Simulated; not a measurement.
# Abstraction of F: C2HF + SiH(SiH3)F → C2H + SiH(SiH3)F2

Species: C2HF (fluoroacetylene) `C#CF`, singlet; SiH(SiH3)F, doublet; C2H `[C]#C`, doublet; SiH(SiH3)F2, singlet. A radical takes F: the energy is the difference in strength between the C–F bond broken and the Si–F bond made.

Shapes, held fixed at every level: PBE0-D4/def2-TZVP. Programs: an electronic-structure code. The zero-point and thermal change to 298 K, harmonic and unscaled (PBE0-D4/def2-TZVP), is -2.4 kJ/mol.

```tsv
level	kind	ΔH(298 K) (kJ/mol)	core time (sum over the molecules)
HF/def2-TZVPP	Hartree–Fock	-158.5	–
PBE-D4/def2-TZVPP	GGA	-54.7	20 s
r2SCAN-D4/def2-TZVPP	meta-GGA	-89.9	35 s
BHLYP-D4/def2-TZVPP	global hybrid	-99.5	25 s
PBE0-D4/def2-TZVPP	global hybrid	-69.7	30 s
wB97X-V/def2-TZVPP	range-separated hybrid	-83.7	60 s
B2PLYP/def2-TZVPP	double hybrid	-91.3	37 s
```

B2PLYP/def2-TZVPP gives ΔH(298 K) = -91.3 kJ/mol; the levels span -158.5 to -54.7. The median of the levels is -89.9. No measured value is set beside it here. Spin contamination: C2H (⟨S²⟩ up to 1.11). Open shells run unrestricted. Core time is wall time times threads, on shared x86 and Arm servers, and rough.

Time and hardware: 32 timed runs behind this (inputs of 3 to 8 atoms) needed 0.75 s to 1.9 min of wall time each (median 5.1 s), on 2 threads of AMD EPYC 7R13 (where recorded), plus one NVIDIA H100 GPU for one of the runs. Some hosts and some GPUs were shared with other jobs. The program was a development build.
